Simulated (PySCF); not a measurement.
# Static response to an electric field

C6H12BP.
Numbering: `[CH3:1][B:2]([CH3:3])[P:4]1[CH:5]=[CH:6][CH2:7][CH2:8]1` (hydrogens: H9, H10, H11 on C1; H12, H13, H14 on C3; H15 on C5; H16 on C6; H17, H18 on C7; H19, H20 on C8)

Structure used (PBE0-D3(BJ)/def2-SVP), in Å, numbered top down from 1:
```
atom  x, y, z in Å
C1     2.1989   -1.0986    0.4208
B2     1.4069    0.1892   -0.0160
C3     1.7616    1.5918    0.6014
P4     0.1201    0.0423   -1.4036
C5    -0.8062   -1.4974   -1.0767
C6    -1.9981   -1.2748   -0.5085
C7    -2.3194    0.1540   -0.1576
C8    -1.3831    1.0640   -0.9618
H9     1.6756   -1.4911    1.3145
H10    2.1974   -1.9147   -0.3171
H11    3.2359   -0.8932    0.7308
H12    1.1558    2.4416    0.2556
H13    2.8248    1.8240    0.4135
H14    1.6683    1.5262    1.7007
H15   -0.4342   -2.4906   -1.3390
H16   -2.6954   -2.0805   -0.2553
H17   -2.1678    0.2928    0.9309
H18   -3.3776    0.3974   -0.3490
H19   -1.1059    1.9852   -0.4297
H20   -1.8611    1.3637   -1.9073
```

Level: B3LYP/def2-SVPD (PySCF), static field, nuclei fixed, core orbitals frozen in the response. The polarisability tensor in these axes (au):

```
x   133.00   3.57   6.66
y     3.57 108.40   2.69
z     6.66   2.69  97.22
```

Diagonalise the tensor; give its mean and Δα, where Δα² is half the sum of the squared differences of the eigenvalues.

Principal values 95.69, 108.12 and 134.80 au; mean 112.87 au = 16.73 Å³ = 18.61 × 10⁻⁴⁰ C²·m²/J; Δα = 34.61 au (31 % of the mean).

What is the dipole moment, and where does it point?

(-0.75, 0.09, 1.25) D, 1.46 D in size, pointing from the negative to the positive side. Measured along this direction, the outermost atoms are H10 at the negative end and H17 at the positive end.

What would n − 1 = 2πNα be for an ideal gas of these molecules at 298.15 K and 1 atm, electronic part alone?

N = p/kT = 2.4615 × 10¹⁹ cm⁻³, so n − 1 = 2π × N × 16.73 × 10⁻²⁴ cm³ = 2587 × 10⁻⁶ at long wavelengths.

What molar refraction does this α imply?

Lorentz–Lorenz: R = (4π/3)N_A α = 2.5225 cm³/(mol·Å³) × 16.73 Å³ = 42.2 cm³/mol, in the limit of long wavelengths.

Sum over states: ᾱ = Σ f/ω², ω in Eh. What share falls to these 10 lowest TDDFT singlets (eV, f)? 4.05, 0.0532; 4.89, 0.0943; 5.16, 0.0036; 5.47, 0.0103; 5.85, 0.1112; 5.89, 0.0193; 6.22, 0.0023; 6.31, 0.0080; 6.34, 0.0105; 6.53, 0.0037.

They add up to 8.95 au, 7.9 % of the 112.87 au; the largest single term is 2.92 au, from the state at 4.89 eV. Terms in order: 2.40, 2.92, 0.10, 0.25, 2.41, 0.41, 0.04, 0.15, 0.19, 0.06 au. Higher excitations give the rest. The strengths listed sum to 0.316.

In a dilute gas of rigid molecules at 350 K, how does the orientational term μ²/3kT compare with the electronic polarisability?

In Gaussian units μ²/3kT = 14.78 Å³ against 16.73 Å³, a ratio of 0.88; the Debye molar polarisation (4π/3)N_A(α + μ²/3kT) is 79.5 cm³/mol, leaving out the vibrational part.

Isolated species at its PBE0-D3(BJ)/def2-SVP geometry (one conformer only).

The TDDFT B3LYP/def2-SVPD run behind this (20 atoms in its input) took 2.4 min of wall time on one thread of Arm Neoverse V2, with a peak memory of 1 GiB. The host was shared, so the time is rough.
